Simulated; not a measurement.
Results of a calculation; reference values are marked as such.
Db+, configuration [Rn] 5f14 6d2 7s1 7f1 (not the ground configuration). Code: a radial shooting solver on a logarithmic mesh with Libxc functionals. Model: Dirac Kohn-Sham, PBEsol, spin-unpolarised, spherical densities, finite nucleus; open shells fill j = l - 1/2 first; Fermi nuclear charge, rms radius 5.96 fm (estimated from 0.836 A^(1/3) + 0.57 fm).

Spin-orbit splittings of the eigenvalues, e(l+1/2) - e(l-1/2), with zeta = 2 splitting/(2l+1) and mean radii in bohr:

| shell | occ. | splitting (eV) | zeta (eV) | <r> j=l-1/2 | <r> j=l+1/2 |
|---|---|---|---|---|---|
| 2p | 6 | 7568 | 5045 | 0.03593 | 0.04810 |
| 3p | 6 | 1802 | 1202 | 0.1111 | 0.1328 |
| 3d | 10 | 331.8 | 132.7 | 0.1136 | 0.1197 |
| 4p | 6 | 499.9 | 333.3 | 0.2532 | 0.2938 |
| 4d | 10 | 85.88 | 34.35 | 0.2862 | 0.2975 |
| 4f | 14 | 24.53 | 7.008 | 0.2782 | 0.2835 |
| 5p | 6 | 135.4 | 90.28 | 0.5283 | 0.6119 |
| 5d | 10 | 19.73 | 7.891 | 0.6598 | 0.6872 |
| 5f | 14 | 3.339 | 0.9540 | 0.8874 | 0.9136 |
| 6p | 6 | 22.83 | 15.22 | 1.218 | 1.479 |
| 6d | 2 | 1.476 | 0.5904 | 2.107 | 2.239 |
| 7f | 1 | 0.006637 | 0.001896 | 13.94 | 13.95 |

Cost: the calculation behind this needed 0.23 s of wall time on one thread (processor not recorded).
